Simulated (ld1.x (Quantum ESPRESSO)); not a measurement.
# Which setting gave this result? (radium, TM)

Base potential:

* Element: radium (Ra)
* Generator: ld1.x (Quantum ESPRESSO) 7.5
* Type: norm-conserving Troullier–Martins (Kleinman–Bylander form)
* Functional: LDA (PZ)
* Relativity: scalar-relativistic
* Frozen core: [Xe] 4f14 5d10 6s2
* Valence charge: 8
* Reference configuration: 6p6 6d1 7s1 7p0
* Partial waves: 7s (bound): rc 4.20 bohr; 6d (bound): rc 3.05 bohr; 6p (bound): rc 2.30 bohr
* Local potential: the p channel
* Core correction: none

Cutoffs, loose and tight: the cutoffs (Ry, on a coarse ladder) from which the occupation-weighted sum of valence levels, in a spherical-Bessel basis at the reference potential, stays within 10 and 1 mRy of its value at 400 Ry. They do not see the model core or the augmentation charge, which bear on the density cutoff. Test errors are all-electron minus pseudo excitation energies from the reference, over the configurations 6p6 6d0 7s2 7p0; 6p6 6d0 7s1 7p0; 6p6 6d0 7s0 7p0; 6p6 6d0 7s1.5 7p0; 6p6 6d1 7s0 7p0; 6p6 6d0 7s0 7p2; 6p6 6d0 7s1 7p1 (two spin-polarised tests are not counted in the largest error); variants that change the core or the reference have their own tests.

Only the scale of all radii (base = 1) is moved:

```csv
scale of all radii (base = 1),"cutoff, loose","cutoff, tight",bound ghosts,largest test error (meV)
0.77,35 Ry,70 Ry,s,+56 over the solved tests; 2 of 9 tests not solved or not reliable
0.85,35 Ry,45 Ry,none,+28 over the solved tests; 2 of 9 tests not solved or not reliable
0.99,25 Ry,40 Ry,none,+37 over the solved tests; 2 of 9 tests not solved or not reliable
1.16,15 Ry,30 Ry,s,+6.2 over the solved tests; 6 of 9 tests not solved or not reliable
1.27,15 Ry,18 Ry,s,-17 over the solved tests; 2 of 9 tests not solved or not reliable
1.34,10 Ry,15 Ry,s,-33 over the solved tests; 2 of 9 tests not solved or not reliable
```

**Question.** One more run gave cutoff, loose: 21 Ry; cutoff, tight: 35 Ry; bound ghosts: s; largest test error (meV): +68 over the solved tests; 2 of 9 tests not solved or not reliable. Which value of the scale of all radii (base = 1) was used?

**Answer.** 1.04. The tight cutoff moves one way along this sweep, from 70 Ry at 0.77 to 15 Ry at 1.34, which places the run between 0.99 and 1.16.

Run times: 8 timed runs behind this needed 2.5 to 3.1 s of wall time each (median 2.7 s), on one thread (processor not recorded).
